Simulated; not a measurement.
Reaction (germylene formation by 1,1-elimination): `[CH3][GeH]([OH])[BH]O` → `CBO` + `[OH][GeH]`

Computed with an electronic-structure code on PBE0-D4/def2-TZVP structures; ΔE is electronic, products minus reactants. CBS: MP2 limit from def2 TZ/QZ plus the TZ coupled-cluster correction, frozen cores. DFT in def2-TZVPP. For Ge outer-core shells are correlated without core-valence functions, which leaves a few kJ/mol of doubt a bond. Scalar relativity is left out up to krypton. One conformer a species, not always the lowest.

```json
{"species": "`[CH3][GeH]([OH])[BH]O`", "PBE energy (Eh)": "-2294.19554"}
{"species": "`CBO`", "PBE energy (Eh)": "-141.11223"}
{"species": "`[OH][GeH]`", "PBE energy (Eh)": "-2153.06487"}
```

Work out ΔE.

ΔE = (-141.11223) + (-2153.06487) − (-2294.19554) = 0.01844 Eh = +11.6 kcal/mol. CCSD(T)/CBS gives +16.1 kcal/mol.

Largest T1 diagnostic among the species: 0.016.

The D4 term adds +3.4 kcal/mol with B3LYP and +1.9 kcal/mol with PBE0; it sums over pairs of atoms, weighted by their polarisabilities, and B3LYP, whose exchange is more repulsive, gets the larger term. In def2-TZVPP, CCSD(T) changes the Hartree–Fock value by +7.7 kcal/mol (the triples alone add +0.8 kcal/mol) and MP2 changes it by +10.0 kcal/mol.

B3LYP here is the variant with VWN-RPA as its local correlation; programs differ in this.

Wall times of runs on species here (4 to 12 atoms): PBE0-D4/def2-TZVPP single point (3 runs), 1.1 to 3.5 s each on 2 to 4 threads; PBE0-D4/def2-TZVP vibrational analysis (2 runs), 14 to 39 s each on 2 threads. They ran on AMD EPYC 7R13 or Arm Neoverse V2 (where recorded). Some hosts were shared with other jobs. The program was a development build.
